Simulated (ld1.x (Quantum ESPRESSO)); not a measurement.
**Li: what ld1.x (Quantum ESPRESSO) 7.5 does with a changed input**

Command:

```bash
ld1.x < Li.in > Li.out
```

Input:

```
&input
   title='Li', zed=3., rel=1, dft='PBE', iswitch=3,
   config='[He] 2s1 2p0',
   nld=2, rlderiv=4.85, eminld=-6.0, emaxld=5.0, deld=0.02
 /
 &inputp
   pseudotype=3, lpaw=.true., tm=.true., lloc=-1,
   nlcc=.false.,
   which_augfun='BESSEL', rmatch_augfun=0.85,
   file_pseudopw='Li.UPF', file_wfcaegen='ae.wfc', file_wfcncgen='nc.wfc', file_beta='beta', file_chi='chi', file_wfcusgen='us.wfc'
 /
4
1S  1  0   2.00   0.00  0.90  1.05  0.0
2S  2  0   1.00   0.00  0.90  1.05  0.0
2P  2  1   0.00   0.00  3.25  4.45  0.0
2P  2  1   0.00   0.60  3.25  4.45  0.0
 &test
   configts(1)='1s2 2s1 2p0'
 /
```

Output:

```
Program LD1 v.7.5

 %%%%%%%%%%%%%%%%%%%%%%%%%%%%%%%%%%%%%%%%%%%%%%%%%%%%%%%%%%%%%%%%%%%%%%%%%%%%%%
     Error in routine ld1_readin (1):
     rcloc must be positive
 %%%%%%%%%%%%%%%%%%%%%%%%%%%%%%%%%%%%%%%%%%%%%%%%%%%%%%%%%%%%%%%%%%%%%%%%%%%%%%

     stopping ...
```

**Question.** This input was made by a single change from one that runs to its end. What was changed?

**Answer.** The change: rcloc left out although the local part is a smoothed all-electron potential. The program refuses the input: "ld1_readin: rcloc must be positive".
